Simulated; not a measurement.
The numbers below are computed, except where a source is named.
Pb3+, 79 electrons, occupied as [Xe] 4f14 5d10 6d1 (not the ground configuration).

Level of theory: Dirac Kohn-Sham, LDA (Slater exchange, Perdew-Wang correlation), spin-unpolarised, spherical densities, finite nucleus; open shells are shared between the two j in proportion to 2j + 1; Fermi nuclear charge, rms radius 5.5012 fm (a radial shooting solver on a logarithmic mesh with Libxc functionals).

Energy parts (hartree):
| part | energy |
|---|---|
| total | -20908.5364 |
| kinetic | 24304.8191 |
| electron-nucleus | -52809.7631 |
| Hartree | 7974.1481 |
| exchange-correlation | -377.7405 |

Orbitals (lengths in bohr, moments of r in powers of bohr; <r^-3> diverges for s and p1/2):
| orbital | occ. | eigenvalue (hartree) | <r^-3> | <1/r> | <r^4> | <r^2> |
|---|---|---|---|---|---|---|
| 1s1/2 | 2 | -3229.620 | - | 101.2 | 3.548e-07 | 0.0003580 |
| 2s1/2 | 2 | -578.2674 | - | 25.02 | 0.00005083 | 0.005372 |
| 2p1/2 | 2 | -555.8137 | - | 25.00 | 0.00002991 | 0.003777 |
| 2p3/2 | 4 | -475.4434 | 23370 | 19.96 | 0.00004824 | 0.004959 |
| 3s1/2 | 2 | -139.7190 | - | 9.176 | 0.001836 | 0.03483 |
| 3p1/2 | 2 | -129.4972 | - | 9.095 | 0.001588 | 0.03162 |
| 3p3/2 | 4 | -111.5698 | 5516 | 7.776 | 0.002257 | 0.03796 |
| 3d3/2 | 4 | -94.59918 | 968.9 | 7.679 | 0.001478 | 0.02894 |
| 3d5/2 | 6 | -90.78041 | 790.9 | 7.385 | 0.001641 | 0.03065 |
| 4s1/2 | 2 | -32.54893 | - | 3.901 | 0.04026 | 0.1670 |
| 4p1/2 | 2 | -28.11425 | - | 3.794 | 0.04239 | 0.1692 |
| 4p3/2 | 4 | -23.71627 | 1358 | 3.334 | 0.05943 | 0.2007 |
| 4d3/2 | 4 | -16.45002 | 216.5 | 3.139 | 0.06852 | 0.2085 |
| 4d5/2 | 6 | -15.62888 | 172.5 | 3.036 | 0.07575 | 0.2194 |
| 4f5/2 | 6 | -6.21127 | 37.92 | 2.696 | 0.1158 | 0.2434 |
| 4f7/2 | 8 | -6.02615 | 35.92 | 2.657 | 0.1225 | 0.2502 |
| 5s1/2 | 2 | -6.50889 | - | 1.624 | 0.9577 | 0.8161 |
| 5p1/2 | 2 | -4.98653 | - | 1.503 | 1.292 | 0.9348 |
| 5p3/2 | 4 | -4.15455 | 253.0 | 1.334 | 1.900 | 1.131 |
| 5d3/2 | 4 | -2.03771 | 27.09 | 1.055 | 5.181 | 1.780 |
| 5d5/2 | 6 | -1.93755 | 21.06 | 1.017 | 5.905 | 1.899 |
| 6s1/2 | 0 | -1.50690 | - | 0.6284 | 32.06 | 4.715 |
| 6p1/2 | 0 | -1.14950 | - | 0.5425 | 56.83 | 6.230 |
| 6p3/2 | 0 | -1.03769 | 34.50 | 0.4924 | 79.96 | 7.424 |
| 6d3/2 | 0.4 | -0.62293 | 3.116 | 0.3539 | 293.3 | 14.26 |
| 6d5/2 | 0.6 | -0.61118 | 2.533 | 0.3473 | 315.8 | 14.82 |

The highest occupied level is 6d5/2 at -16.631 eV. The configuration is held as typed, so some empty levels lie below it. Summed over all electrons, <r^2> = 48.85 bohr^2, which gives a Langevin (diamagnetic) susceptibility term of -38.7 x 10^-6 cm^3/mol.

The calculation behind this took 0.24 s of wall time on one thread (processor not recorded).
